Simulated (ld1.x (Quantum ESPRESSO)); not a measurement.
**uranium: excitation energies, all-electron against RRKJ**

```json
{"Element": "uranium", "Generator": "ld1.x (Quantum ESPRESSO) 7.5", "Type": "norm-conserving RRKJ (Kleinman–Bylander form)", "Functional": "PBEsol", "Relativity": "scalar-relativistic", "Frozen core": "[Rn]", "Valence charge": "6", "Reference configuration": "5f3 6d1 7s2 7p0", "Partial waves": "7p (bound, empty): rc 4.15 bohr; 6d (bound): rc 2.50 bohr; 5f (bound): rc 1.85 bohr; 7s (bound): rc 3.70 bohr", "Local potential": "the s channel", "Core correction": "none", "rho0": "0.001"}
```

Energies are relative to the spin-unpolarised reference configuration 5f3 6d1 7s2 7p0; without spin polarisation the order of configurations can differ from experiment.

Q: Give the all-electron excitation energy and the error of the potential for: 5f3 6d1 7s1 7p0; 5f3 6d1 7s0 7p0; 5f3 6d0 7s0 7p0; 5f3 6d1 7s0 7p1; 5f3 6d1 7s0 7p2; 5f2 6d2 7s1 7p0; 5f3 6d1 7s1.5 7p0.

A:

| valence configuration | charge | ΔE all-electron (eV) | error AE − PS (meV) |
| --- | --- | --- | --- |
| 5f3 6d1 7s1 7p0 | +1 | 6.745 | -9.3 |
| 5f3 6d1 7s0 7p0 | +2 | 18.778 | +40 |
| 5f3 6d0 7s0 7p0 | +3 | 36.891 | +388 |
| 5f3 6d1 7s0 7p1 | +1 | 10.786 | +1.3 |
| 5f3 6d1 7s0 7p2 | 0 | 6.630 | -11 |
| 5f2 6d2 7s1 7p0 | +1 | 9.361 | -104 |
| 5f3 6d1 7s1.5 7p0 | +0.5 | 2.740 | -3.3 |

Levels in the configuration 5f3 6d1 7s1 7p0:

```
level  all-electron (eV)  pseudo (eV)
   5f             -9.416       -9.413
   6d             -7.906       -7.904
   7s             -9.324       -9.330
```

ld1.x printed “convergence not achieved” for 3 of the counted tests; their residual had stalled under 1e-8, short of the target of 1e-14.

Cost: the calculation behind this took 3.9 s of wall time on one thread (processor not recorded).
